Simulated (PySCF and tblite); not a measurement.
Results of a calculation; reference values are marked as such.
Molecule: C6H11N, numbered as in [CH3:1]/[CH:2]=[C:3]1/[CH2:4][CH2:5][NH:6][CH2:7]1.

The mean out-of-plane torsion at N6 (0° is planar) is held and the rest relaxed at GFN2-xTB. Energies: PBE0/pcSseg-1 + D3(BJ), IEF-PCM dichloromethane. (tblite 0.8, PySCF 2.14.)

(1) Give the DFT energy and dipole along the out-of-plane angle.

(2) Where is the lowest sampled point, and what does the planar form cost?

Answers

(1) 
| out-of-plane angle ° | E kcal/mol | dipole D |
| --- | --- | --- |
| -46 | 1.43 | 1.84 |
| -38 | 0.00 | 1.50 |
| -28 | 2.50 | 1.21 |
| -14 | 5.64 | 0.94 |
| 0 | 6.10 | 0.46 |
| 15 | 4.05 | 0.50 |
| 28 | 1.16 | 1.03 |
| 37 | 0.46 | 1.50 |
| 45 | 3.21 | 1.88 |

(2) At -38°; the point at 0° lies 6.10 kcal/mol above it.

Time and hardware: the run behind this (18 atoms in its input) took 5.1 min of wall time on one thread of Intel Xeon 6975P-C, with a peak memory of 1.1 GiB. The host was shared, so the time is rough.
